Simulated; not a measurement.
**A basis-limit estimate, worked out**

An elementary step of CH6S2Si, closed shell (CH₆S₂Si ([CH3][SiH]([SH])[SH]) → CH₄SSi ([CH3][SiH][S]) + H₂S (still joined by a long Si–S bond); bonds formed: S2–H4; bonds broken: S3–H4; bonds weakened to dative contacts: Si1–S2). “Start” is the structure reached by relaxing down from the saddle towards the reactants; PBE0-D4/def2-TZVP structures. The saddle:

Si1  (-0.631, 0.195, 0.015)
S2  (1.222, 0.938, -1.302)
S3  (-1.643, -0.547, -1.558)
H4  (0.215, 0.163, -2.014)
H5  (-1.028, 1.475, 0.666)
C6  (0.204, -0.901, 1.263)
H7  (0.601, 2.081, -1.639)
H8  (0.738, -1.715, 0.771)
H9  (-0.568, -1.348, 1.897)
H10  (0.892, -0.342, 1.901)
(Å)

Basis: def2-TZVPP and def2-QZVPP; cores frozen in the correlated methods.

Energies in eV:

| quantity | saddle | start |
| --- | --- | --- |
| Hartree–Fock, triple zeta (X = 3) | -30623.93616 | -30626.03138 |
| Hartree–Fock, quadruple zeta (X = 4) | -30624.84762 | -30626.94101 |
| MP2 correlation, X = 3 | -18.44941 | -17.95958 |
| MP2 correlation, X = 4 | -19.90939 | -19.40070 |
| CCSD(T) correlation, X = 3 | -20.87537 | -20.45862 |

Question: Work out the barrier at the basis limit: extrapolate Hartree–Fock as E(X) = E∞ + A exp(−7.88 √X) and the MP2 correlation as E(X) = E∞ + B X^−2.97 (the exponents that Neese and Valeev fitted for def2-TZVPP and QZVPP), then add CCSD(T) − MP2 in triple zeta.

Answer: Each step is linear, so take the differences first (saddle − start): Hartree–Fock 2.09522 (X = 3) and 2.09339 (X = 4); MP2 correlation -0.48983 and -0.50869; CCSD(T) correlation -0.41675.
Two points give E∞ = E(4) + w [E(4) − E(3)], with w = 1/(exp(7.88 (2 − √3)) − 1) = 0.1377 for Hartree–Fock and w = 1/((4/3)^2.97 − 1) = 0.7407 for the correlation.
Hartree–Fock: 2.09339 + 0.1377 × (-0.00183) = 2.0931 eV.
MP2 correlation: -0.50869 + 0.7407 × (-0.01886) = -0.5227 eV.
CCSD(T) − MP2: -0.41675 − (-0.48983) = 0.0731 eV.
Sum: 2.0931 + (-0.5227) + 0.0731 = 1.6435 eV, or 37.90 kcal/mol. Plain CCSD(T) in triple zeta gives 1.6785 eV, so the larger basis shifts the result by -0.0350 eV.

T1 diagnostic: at most 0.013.

Labels in which every atom is bracketed show which atoms are joined, not bond orders.

For scale, one of the runs: CCSD(T)/def2-TZVPP, 241 basis functions (an equivalent command: `dft run in.yaml --threads 4`). Time: 89 s of wall clock on 4 CPU threads; the host was shared. Peak host memory: 4.2 GiB.
